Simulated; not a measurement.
Species: CH3FGe, charge 0, singlet. It is a germylene, with a lone pair on Ge, and the singlet is its ground state. CH3FGe (SMILES [CH3][Ge][F]).
B3LYP-D3(BJ)/def2-TZVP minimum from the program:
```xyz
6

Ge    -0.0875    -0.0549     0.4666
F     -0.2123    -1.2961    -0.8033
C      0.4878     1.4049    -0.7711
H      0.6539     2.3514    -0.2547
H     -0.2769     1.5403    -1.5419
H      1.4087     1.1002    -1.2774
```

Total energies in cc-pVTZ, 18 correlated electrons, 16 frozen orbitals. Radicals and triplets start from unrestricted determinants; spin-orbit coupling is neglected. Correlated methods leave the cores frozen (noble-gas shells, and filled d and f shells in the p block). No relativity. The restricted determinant of CH3FGe ([CH3][Ge][F], singlet) is unstable towards broken spin symmetry in at least one set run.

```tsv
method	program	energy (Eh)	minus CCSDT(Q) (mEh)
HF	unnamed code	-2214.53321	572.71
MP2	unnamed code	-2215.06229	43.63
CCSD	unnamed code	-2215.08507	20.85
CCSD(T)	unnamed code	-2215.10437	1.55
CCSDT(Q)	unnamed code	-2215.10592	0.00
```

Rough core times of the program's runs on a shared machine: CCSD(T) under 20 s, CCSDT(Q) 70 min.
